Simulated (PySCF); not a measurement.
Computed magnetic data of one metal complex (SC-NEVPT2 in the d shell, PySCF, with spin-orbit coupling):

```json
{"T / K": "2", "χT / cm³ K mol⁻¹": "0.012", "μeff / μB": "0.31"}
{"T / K": "5", "χT / cm³ K mol⁻¹": "0.030", "μeff / μB": "0.49"}
{"T / K": "10", "χT / cm³ K mol⁻¹": "0.060", "μeff / μB": "0.69"}
{"T / K": "20", "χT / cm³ K mol⁻¹": "0.121", "μeff / μB": "0.98"}
{"T / K": "30", "χT / cm³ K mol⁻¹": "0.182", "μeff / μB": "1.21"}
{"T / K": "50", "χT / cm³ K mol⁻¹": "0.311", "μeff / μB": "1.58"}
{"T / K": "75", "χT / cm³ K mol⁻¹": "0.470", "μeff / μB": "1.94"}
{"T / K": "100", "χT / cm³ K mol⁻¹": "0.613", "μeff / μB": "2.21"}
{"T / K": "150", "χT / cm³ K mol⁻¹": "0.833", "μeff / μB": "2.58"}
{"T / K": "200", "χT / cm³ K mol⁻¹": "0.984", "μeff / μB": "2.81"}
{"T / K": "250", "χT / cm³ K mol⁻¹": "1.092", "μeff / μB": "2.96"}
{"T / K": "300", "χT / cm³ K mol⁻¹": "1.173", "μeff / μB": "3.06"}
```

Powder magnetisation at 2 K: 0.01 μB at 0.5 T, 0.01 μB at 1 T, 0.02 μB at 2 T, 0.03 μB at 3 T, 0.05 μB at 5 T, 0.07 μB at 7 T.

Task: Which of these complexes, all computed at model or optimised geometries, gave the data?
A. TiBr2 (d2, linear)
B. [V(CN)5]2- (d2, trigonal bipyramidal)
C. RuF6 (d2, octahedral)
D. [V(OH)4]- (d2, tetrahedral)

Result: A. TiBr2 (d2, linear) has NEVPT2: 2S+1 = 3, 3.06 μB at 300 K, 0.69 μB at 10 K, 0.07 μB at 7 T. The others: RuF6 (d2, octahedral) has NEVPT2: 2S+1 = 3, 1.70 μB at 300 K, 0.79 μB at 10 K, 0.10 μB at 7 T; [V(OH)4]- (d2, tetrahedral) has NEVPT2: 2S+1 = 3, 2.80 μB at 300 K, 2.71 μB at 10 K, 1.86 μB at 7 T; [V(CN)5]2- (d2, trigonal bipyramidal) has NEVPT2: 2S+1 = 3, 2.81 μB at 300 K, 2.74 μB at 10 K, 1.89 μB at 7 T.

The d shell alone is too small an active space for RuF6 (an active orbital has only 0.53 squared overlap with the free ion's shell): its levels, fitted parameters, g values and moments show what this model gives and aren't sound predictions.

Run times: 4 timed runs behind this (inputs of 3 to 11 atoms) took 6.2 to 28 s of wall time each, on one thread of various Arm Neoverse processors. The hosts were shared with other jobs, which can slow a run.
